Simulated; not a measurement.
The numbers below are computed, except where a source is named.
All-electron atom: Fe IX in [Ar]. Level of theory: non-relativistic Kohn-Sham, RPBE, spin-polarised, spherical densities, point nucleus (a radial shooting solver on a logarithmic mesh with Libxc functionals).

Local quantities along the radius. ELF = 1/(1 + alpha^2) is the electron localisation function; alpha = (tau - tau_W)/tau_unif compares the Pauli kinetic energy density with that of the uniform gas (summed over spins); 4 pi r^2 rho is in e/bohr.

r (bohr),ELF,alpha,4 pi r^2 rho
0.002422,1.000,0.01535,0.7764
0.003055,1.000,0.01604,1.195
0.003821,1.000,0.01693,1.797
0.004819,1.000,0.01816,2.713
0.006029,1.000,0.01977,3.988
0.007604,1.000,0.02208,5.845
0.009513,0.999,0.02527,8.285
0.012,0.999,0.03013,11.58
0.01501,0.999,0.03730,15.52
0.01878,0.998,0.04875,20.00
0.02368,0.995,0.06902,24.74
0.02963,0.989,0.1048,28.63
0.03736,0.969,0.1785,30.98
0.04674,0.902,0.3287,30.92
0.05895,0.697,0.6586,28.63
0.07375,0.409,1.202,25.78
0.093,0.282,1.595,24.72
0.1164,0.383,1.270,27.22
0.1456,0.632,0.7637,32.05
0.1836,0.806,0.4912,35.05
0.2297,0.839,0.4377,31.71
0.2896,0.679,0.6871,22.25
0.3624,0.219,1.887,13.39
0.457,0.154,2.345,10.53
0.5717,0.614,0.7933,12.53
0.721,0.879,0.3710,12.93
0.902,0.886,0.3584,8.965
1.128,0.774,0.5397,3.924
1.423,0.401,1.221,0.9745
1.78,0.057,4.067,0.1382
2.245,0.002,24.18,0.008186

On this mesh the ELF has minima near r = 0.093, 0.41 bohr, which separate the shells, and maxima near 0.23 (0.84), 0.81 (0.90).

Self-consistent cycle (total energy in hartree, residual of the potential): 1: -1237.092466, 1e+01; 2: -1240.576162, 8e+00; 3: -1242.903780, 2e-01; 4: -1242.905441, 1e-01; 5: -1242.905921, 9e-04; 6: -1242.905921, 3e-04; 7: -1242.905921, 6e-05; 8: -1242.905921, 8e-07; 9: -1242.905921, 4e-07; 10: -1242.905921, 2e-07; 11: -1242.905921, 8e-08; 12: -1242.905921, 4e-09.

The run behind this needed 0.13 s on one thread (processor not recorded).
